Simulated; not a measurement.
Reaction (redistribution): `[GeH3][CH]=[Se]` + `[SiH3]C[O][ZnH]` → `[ZnH][O][GeH3]` + `[SiH3]CC=[Se]`

Calculated with an electronic-structure code (gas phase, PBE0-D4/def2-TZVP geometries, no zero-point term in ΔE). CCSD(T)/CBS is the MP2 limit (def2-TZVPP, def2-QZVPP) plus CCSD(T) − MP2 in def2-TZVPP, frozen cores. DFT in def2-TZVPP. B3LYP here is the variant with VWN-RPA as its local correlation; programs differ in this. For Ge, Se outer-core shells are correlated without core-valence functions, which leaves a few kJ/mol of doubt a bond. Scalar relativity is left out up to krypton. One conformer a species, not always the lowest.

| level | ΔE (kJ/mol) |
| --- | --- |
| ωB97X-V | -148.4 |
| ωB97M-V | -147.7 |
| PBE | -138.8 |
| r2SCAN | -151.4 |
| B3LYP | -147.6 |
| SCS-MP2/def2-TZVPP | -158.3 |
| MP2/def2-QZVPP | -162.1 |
| SCS-MP2/def2-QZVPP | -158.7 |

**Question.** What does CCSD(T)/CBS give? (Best estimate.)

**Answer.** Computed: -148.7 kJ/mol. The listed levels differ from it by 0.3, 1.0, 9.9, -2.7, 1.1, -9.6, -13.4, -10.0 kJ/mol.

Largest T1 diagnostic among the species: 0.017.

From PBE to PBE0 (25 % exact exchange), in def2-TZVPP and without D4, ΔE moves by −7.6 kJ/mol. In def2-TZVPP, CCSD(T) changes the Hartree–Fock value by +16.3 kJ/mol (the triples alone add +1.6 kJ/mol) and MP2 by +3.5 kJ/mol.

Wall times of runs on species here (7 to 10 atoms): PBE0-D4/def2-TZVPP single point (4 runs), 2.8 to 4 s each on 2 to 4 threads; PBE0-D4/def2-TZVP vibrational analysis (2 runs), 86 s to 2.3 min each on 2 threads. They ran on various Arm Neoverse and Intel Xeon processors. The hosts were shared, and the program was a development build.
